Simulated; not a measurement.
Saddle point of C$_{3}$H$_{12}$BN, singlet (C₃H₉B ([CH3][B]([CH3])[CH3]) + NH₃ → C₂H₈BN ([CH3][B]([CH3])[NH2]) + CH₄; bonds formed: C2–H5; dative contacts that become bonds: B1–N6; bonds broken: B1–C2, H5–N6), PBE0-D4/def2-TZVP structure:

```csv
atom,x (Å),y (Å),z (Å)
B1,-0.0993,0.1437,-0.1398
C2,0.7658,-0.9731,1.0832
C3,0.6175,-0.0958,-1.5407
C4,-1.6550,-0.1590,0.0091
H5,0.6952,0.3936,1.0354
N6,0.3018,1.5392,0.5053
H7,1.8591,-1.0216,1.0947
H8,0.3805,-1.0625,2.1036
H9,0.4137,-1.8441,0.5320
H10,0.4718,-1.1117,-1.9190
H11,0.1967,0.5871,-2.2881
H12,1.6979,0.0858,-1.5122
H13,-2.0290,-0.0178,1.0295
H14,-2.2229,0.5199,-0.6379
H15,-1.9154,-1.1780,-0.2911
H16,-0.4305,2.0779,0.9395
H17,0.9521,2.1164,-0.0035
```

Energies are electronic, without zero-point energy. Barriers and step energies count from the start structure reached by relaxing down the imaginary mode; all methods use the PBE0-D4 structures, on which another method's saddle can fall below an end. Program: an electronic-structure code. Basis: def2-TZVPP, with def2-QZVPP for the basis limit. Cores are frozen in the correlated methods. B3LYP uses VWN-RPA correlation. Extrapolation: Hartree–Fock as exp(−7.88 √X), correlation as X^−2.97.

| method | barrier (eV) | step energy (eV) |
| --- | --- | --- |
| SPW92 | ? | -0.364 |
| PBE-D4 | 1.508 | -0.644 |
| BLYP-D4 | 1.636 | -0.837 |
| r2SCAN-D4 | 1.604 | -0.690 |
| B97M-V | 1.735 | -0.781 |
| PBE0-D4 | 1.643 | -0.624 |
| B3LYP-D4 | 1.728 | -0.822 |
| r2SCAN0-D4 | 1.697 | -0.666 |
| BHLYP-D4 | ? | -0.829 |
| CAM-B3LYP-D4 | 1.753 | -0.798 |
| wB97X-V | ? | -0.697 |
| wB97M-V | 1.730 | -0.698 |
| B2PLYP | 1.757 | -0.823 |
| PBE-QIDH | 1.744 | -0.605 |
| RPA on PBE | 1.810 | -0.659 |
| HF | 2.201 | -1.147 |
| MP2 | 1.740 | -0.599 |
| CCSD | 1.886 | -0.705 |
| CCSD(T) | 1.812 | -0.650 |

(1) Fill in the withheld barriers. (Judge from chemistry; the value comes from the calculation.)

T1 diagnostic: at most 0.010. The end structure is not quite a true minimum (one mode of 30i cm⁻¹).

## Answers

(1) By the calculation: SPW92 1.358; wB97X-V 1.749; BHLYP-D4 1.895 eV. Each is the energy of the saddle less that of the start structure, by the same method.

For comparison, the barrier by CCSD(T) at an estimated basis limit (MP2 extrapolated from triple and quadruple zeta, plus CCSD(T) − MP2 in triple zeta) is 1.792 eV.

The step is the kind of exchange with an N–H group that builds nitride films in atomic layer and chemical vapour deposition.

Labels in which every atom is bracketed show which atoms are joined, not bond orders.

For scale, one of the runs: CCSD(T)/def2-TZVPP, 323 basis functions, launched by `dft run in.yaml --threads 8 --pin off --events-out ev --progress --plain --max-ram 19148MiB`. Hardware: 8 CPU threads of an Intel Xeon 6975P-C, shared host. Wall time 49 s; peak host memory 16 GiB.
